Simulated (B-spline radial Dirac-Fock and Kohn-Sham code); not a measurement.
# Form factor and incoherent scattering function of Sr²³⁺

System: the Sr²³⁺ ion, configuration [Ne] 3s2 3p3.

Level of theory: Dirac-Fock orbitals of the configuration average with a finite nucleus; a radial atomic solver. f₀ is the Fourier transform of the spherical electron density, S the Waller-Hartree incoherent function, and s = sin θ/λ.

```tsv
s (Å⁻¹)	f₀	S
0	15.000	0.000
0.04	14.985	0.018
0.05	14.977	0.029
0.06	14.967	0.042
0.08	14.941	0.074
0.1	14.908	0.115
0.12	14.868	0.165
0.15	14.795	0.255
0.19	14.673	0.404
0.24	14.485	0.633
0.29	14.259	0.902
0.37	13.829	1.403
0.46	13.262	2.036
0.58	12.414	2.931
0.73	11.291	4.026
0.91	9.985	5.190
1.14	8.547	6.386
1.43	7.191	7.546
1.79	6.041	8.703
2.24	4.965	9.920
2.81	3.785	11.155
3.51	2.645	12.219
4.4	1.792	13.037
```

f₀ starts at the number of electrons, 15, and has fallen to half at s ≈ 1.36 Å⁻¹. The sum of ⟨r²⟩ over the electrons is 1.253 bohr².

Values without a named source are computed, but for edge energies of neutral atoms, which are taken from tables.
